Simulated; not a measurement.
The numbers below are computed, except where a source is named.
Trend from Rf to Hs: ionisation energy by Delta-SCF between NIST ground configurations, and size. Level of theory: scalar-relativistic Kohn-Sham, r2SCAN, spin-polarised, spherical densities, finite nucleus; open shells are filled with parallel spins first (spin-orbit coupling, left out, can overturn this in heavy ions); meta-GGA in the generalised Kohn-Sham scheme; Fermi nuclear charge, rms radius of each element as measured or else 0.836 A^(1/3) + 0.57 fm (a radial shooting solver on a logarithmic mesh with Libxc functionals).

| species | configuration | IE (eV) | NIST (eV) | kind | outermost | <r> outermost (bohr) |
|---|---|---|---|---|---|---|
| Rf | [Rn] 5f14 6d2 7s2 | 5.970 | 6.02 | theory | 7s | 3.41 |
| Db | [Rn] 5f14 6d3 7s2 | 7.342 | 6.8 | theory | 7s | 3.29 |
| Sg | [Rn] 5f14 6d4 7s2 | 8.654 | 7.8 | semi-emp. | 7s | 3.20 |
| Bh | [Rn] 5f14 6d5 7s2 | 9.915 | 7.7 | semi-emp. | 7s | 3.11 |
| Hs | [Rn] 5f14 6d6 7s2 | 7.530 | 7.6 | semi-emp. | 7s | 2.92 |

Reference values: NIST Atomic Spectra Database (exp. = measured, semi-emp. = semi-empirical, theory = theoretical value adopted there). Open shells are spherical and high-spin; term and fine-structure splittings are not resolved. Spin-orbit splitting is averaged out at the scalar-relativistic level.

Time and hardware: 10 timed runs behind this needed 0.37 to 0.56 s of wall time each (median 0.52 s), on one thread (processor not recorded).
